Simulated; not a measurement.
Program: an electronic-structure code.

input.yaml

```yaml
crystal:
  periodic: [false, false, false]
  atoms:
    - { symbol: Si, position_ang: [-1.166124, 1.126047, -0.426697] }
    - { symbol: S, position_ang: [-0.039193, 0.526872, 1.300671] }
    - { symbol: C, position_ang: [0.619426, -1.075229, 0.723905] }
    - { symbol: S, position_ang: [1.531645, -1.074238, -0.845403] }
    - { symbol: H, position_ang: [-1.931956, -0.039896, -0.947572] }
    - { symbol: H, position_ang: [-2.091916, 2.171379, 0.083719] }
    - { symbol: H, position_ang: [-0.331904, 1.701282, -1.512443] }
    - { symbol: H, position_ang: [1.247137, -1.449661, 1.535452] }
    - { symbol: H, position_ang: [-0.198573, -1.785917, 0.577829] }
    - { symbol: H, position_ang: [2.444557, -0.151839, -0.486562] }
basis:
  gaussian: { orbitals: "6-31G*" }
hamiltonian:
  xc: pbe0
  dispersion: d4
md:
  timestep: 1.0
  n_steps: 25
  ensemble: nve
  temperature: 500.0
  initial_velocities: maxwell_boltzmann
  seed: 54267
  friction: 0.005
  temperature_schedule: [{ n_steps: 10, end_temperature: 100.0 }]
```

Run as:

```bash
$ dft run input.yaml --threads 1 --pin off --max-ram 2048MiB --backend cpu --events-out ev --progress --plain --runs-dir out
```

**Question.** Does this input run?

**Answer.** The input was rejected before any iteration.

```
Error: invalid value for `md.friction`: only applies to ensemble: nvt_langevin or npt_langevin — drop it or switch ensemble
```

The PBE0-D4/6-31G* dynamics run behind this (10 atoms in its input) lasted 0.03 s of wall time on one thread of Arm Neoverse V1. The host was shared with other jobs. The program was a development build.
